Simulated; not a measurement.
Reactions of BClH2O (`OBCl`).

Gas-phase electronic energies from the program, PBE0-D4/def2-TZVP geometries. CBS: MP2 limit from def2 TZ/QZ plus the TZ coupled-cluster correction, frozen cores. This one scheme is used for every species, atoms too. DFT in def2-TZVPP. Open shells (•) are unrestricted, without spin–orbit coupling. Spin–orbit coupling would lower the free atoms: a little for Cl. Each species was taken in one conformer, which may not be the lowest.

```
                                                         reaction  ωB97M-V (kcal/mol)  CCSD/CBS(def2) (kcal/mol)  HF/CBS(def2) (kcal/mol)  PBE0-D4 (kcal/mol)
        `OBCl` + `BS[SiH2][SiH2]C` → `C[SiH2]B(O)Cl` + `BS[SiH3]`                 6.5                        6.8                      6.0                 8.0
                                   `OBCl` + `OBF` → `OBOBF` + HCl                -2.9                       -3.8                     -6.1                -1.9
                                  `OBCl` + `C=C` → `C=CBCl` + H₂O                28.1                       26.9                     29.5                26.6
                              `OBCl` + `C#CNC` → `CNBCl` + `C#CO`                11.4                       11.7                     13.0                11.0
                                   `OBCl` + CH₃OH → `COBCl` + H₂O                -0.3                       -1.1                      0.3                -0.3
                            `OBCl` + `[SiH3]`• → `O[B]Cl`• + SiH₄                15.4                       15.0                     13.3                15.1
                    `OBCl` + `OCC(F)(F)F` → `FC(F)(F)COBCl` + H₂O                 2.8                        1.8                      3.3                 2.9
`OBCl` + `C=C[SiH2]S[SiH](F)F` → `C=C[SiH2]B(O)Cl` + `F[SiH](F)S`                24.0                       23.6                     24.9                23.0
                                     `OBCl` + H• → `O[B]Cl`• + H₂                 4.1                        2.0                      5.7                 2.6
                                   `OBCl` + Cl• → `O[B]Cl`• + HCl                 5.5                        5.7                     12.5                 2.1
```

Problem. Give the CCSD(T)/CBS values in the same order. (Best estimate.)

Solution. Computed: 7.0, -3.2, 26.5, 11.6, -1.3, 15.0, 1.6, 23.6, 2.1, 4.5 kcal/mol.

Largest T1 diagnostic: 0.015, for `O[B]Cl`•.

Wall times of runs on species here (2 to 14 atoms): PBE0-D4/def2-TZVPP single point (24 runs), 0.05 to 5.5 s each on 2 to 4 threads, plus one NVIDIA H100 GPU for 2 of the runs; wB97M-V/def2-TZVPP single point (24 runs), 0.15 to 19 s each on 2 to 4 threads, plus one NVIDIA H100 GPU for 2 of the runs; PBE0-D4/def2-TZVP relaxation (24 runs), 0.15 to 85 s each on 2 to 4 threads, plus one NVIDIA H100 GPU for 2 of the runs; PBE0-D4/def2-TZVP vibrational analysis (19 runs), 0.15 s to 2 min each on 2 to 4 threads. They ran on various AMD EPYC and Arm Neoverse processors (where recorded). Some hosts and some GPUs were shared, and the program was a development build.
